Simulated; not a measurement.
Program: an electronic-structure code. Geometries: PBE0-D4/def2-TZVP. ΔE: electronic, gas phase. CCSD(T)/CBS adds triple-zeta CCSD(T) − MP2 to the extrapolated MP2 energy (def2 sets, frozen cores). Functionals use def2-TZVPP. B3LYP here is the variant with VWN-RPA as its local correlation; programs differ in this. Each species was taken in one conformer, which may not be the lowest.

Consider the ligand exchange at the Si–O bond: `O[Si](F)(Cl)O[SiH3]` + CH₃NH₂ → `CN[Si](O)(F)Cl` + `O[SiH3]`.

| level | ΔE (kcal/mol) | difference from CCSD(T)/CBS |
| --- | --- | --- |
| PBE-D4 | 11.4 | -2.2 |
| r2SCAN-D4 | 13.2 | -0.4 |
| PBE0-D4 | 12.5 | -1.1 |
| B3LYP-D4 | 13.7 | 0.1 |
| ωB97X-V | 13.2 | -0.4 |
| ωB97M-V | 13.0 | -0.6 |
| PBE | 11.6 | -2.0 |
| r2SCAN | 13.2 | -0.4 |
| PBE0 | 12.5 | -1.1 |
| B3LYP | 13.8 | 0.2 |
| HF/def2-TZVPP | 17.0 | 3.4 |
| SCS-MP2/def2-TZVPP | 13.9 | 0.3 |
| HF/def2-QZVPP | 17.5 | 3.9 |
| MP2/def2-QZVPP | 13.3 | -0.3 |
| SCS-MP2/def2-QZVPP | 14.0 | 0.4 |
| MP2/CBS(def2) | 13.2 | -0.4 |
| CCSD(T)/CBS | 13.6 | 0 |

Largest T1 diagnostic among the species: 0.011.

In def2-TZVPP, CCSD(T) changes the Hartree–Fock value by −3.4 kcal/mol (the triples alone add −0.5 kcal/mol) and MP2 changes it by −3.9 kcal/mol. From PBE to PBE0 (25 % exact exchange), in def2-TZVPP and without D4, ΔE moves by +1.0 kcal/mol.

CCSD(T)/CBS has its own doubt, a few kJ/mol and more with outer-core shells, so smaller differences from it don't rank the levels.

Wall-clock times of runs on species here (6 to 11 atoms): PBE0-D4/def2-TZVPP single point (4 runs), 1 to 3.5 s each on 2 to 4 threads, plus one NVIDIA H100 GPU for one of the runs; PBE0-D4/def2-TZVP relaxation (4 runs), 4.4 to 78 s each on 2 to 4 threads, plus one NVIDIA H100 GPU for one of the runs. They ran on AMD EPYC 7R13 or Arm Neoverse V2 (where recorded). Some hosts and some GPUs were shared, so the times are rough. The program was a development build.
